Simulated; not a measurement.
Consider the ligand exchange at the Si–C bond: `C=[C]([AlH2])[SiH2]O` + `C[SiH2]N` → `C[SiH2]N[SiH2]O` + `C=[CH][AlH2]`.

Gas-phase electronic energies from the program, PBE0-D4/def2-TZVP geometries. CBS: MP2 limit from def2 TZ/QZ plus the TZ coupled-cluster correction, frozen cores. DFT in def2-TZVPP. Each species was taken in one conformer, which may not be the lowest.

Task: Is it downhill or uphill in electronic energy at CCSD(T)/CBS, and by how much? (An estimate is asked.)

Result: The calculation gave: Downhill: ΔE = -66.7 kJ/mol.

Task: What do these levels give: r2SCAN-D4, PBE, HF/def2-TZVPP, MP2/def2-TZVPP, SCS-MP2/def2-TZVPP, CCSD(T)/def2-TZVPP, HF/def2-QZVPP, MP2/def2-QZVPP, SCS-MP2/def2-QZVPP, HF/CBS(def2), MP2/CBS(def2), CCSD/CBS(def2)? (An estimate is asked.)

Result: Computed: r2SCAN-D4 -65.5, PBE -59.8, HF/def2-TZVPP -74.8, MP2/def2-TZVPP -66.4, SCS-MP2/def2-TZVPP -68.4, CCSD(T)/def2-TZVPP -67.4, HF/def2-QZVPP -75.5, MP2/def2-QZVPP -66.3, SCS-MP2/def2-QZVPP -68.2, HF/CBS(def2) -75.6, MP2/CBS(def2) -65.7, CCSD/CBS(def2) -68.1 kJ/mol.

Largest T1 diagnostic among the species: 0.012.

In def2-TZVPP, CCSD(T) changes the Hartree–Fock value by +7.4 kJ/mol (the triples alone add +1.4 kJ/mol) and MP2 changes it by +8.3 kJ/mol.

Wall times of runs on species here (8 to 14 atoms): PBE0-D4/def2-TZVPP single point (4 runs), 2.5 to 7 s each on 2 to 4 threads, plus one NVIDIA H100 GPU for one of the runs; PBE0-D4/def2-TZVP vibrational analysis (3 runs), 96 s to 2.9 min each on 2 to 4 threads. The processor was AMD EPYC 7R13 (where recorded). Some hosts and some GPUs were shared with other jobs. The program was a development build.
